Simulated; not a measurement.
Results of a calculation; reference values are marked as such.
Problem. The mean radii <r> (bohr) of the occupied orbitals of an atom or ion are listed with their occupations. Level of theory: scalar-relativistic Kohn-Sham, LDA (Slater exchange, VWN5 correlation), spin-polarised, spherical densities, finite nucleus; Fermi nuclear charge, rms radius of each element as measured or else 0.836 A^(1/3) + 0.57 fm (a radial shooting solver on a logarithmic mesh with Libxc functionals).

orbital  occ.      <r>
1s up       1  0.01143
1s down     1  0.01143
2s up       1  0.04793
2s down     1  0.04793
2p up       3  0.04634
2p down     3  0.04634
3s up       1   0.1242
3s down     1   0.1242
3p up       3   0.1312
3p down     3   0.1312
3d up       5   0.1202
3d down     5   0.1202
4s up       1   0.2660
4s down     1   0.2660
4p up       3   0.2919
4p down     3   0.2919
4d up       5   0.3014
4d down     5   0.3014
4f up       7   0.2898
4f down     7   0.2898
5s up       1   0.5349
5s down     1   0.5349
5p up       3   0.6101
5p down     3   0.6101
5d up       5   0.7019
5d down     5   0.7019
6s up       1    1.172
6s down     1    1.172
6p up       3    1.504
6p down     3    1.503
5f up       7   0.9911
5f down     7   0.9905
7s up       1    3.314
7s down     1    3.281
7p up       1    5.121

Name the element and its charge. Open shells, if any, are filled with parallel spins first.

Solution. Z = 103, lawrencium, charge 0: Lr in [Rn] 5f14 7s2 7p1. The 1s radius gives Z: for a bare nucleus <r> = (2 gamma + 1)/(2Z) with gamma = sqrt(1 - (Z/c)^2), 0.01126 bohr for Z = 103, and screening makes it slightly larger (0.01143 here). The occupations add up to 103, and the charge is Z minus that.

The run behind this took 0.51 s (wall time) on one thread (processor not recorded).
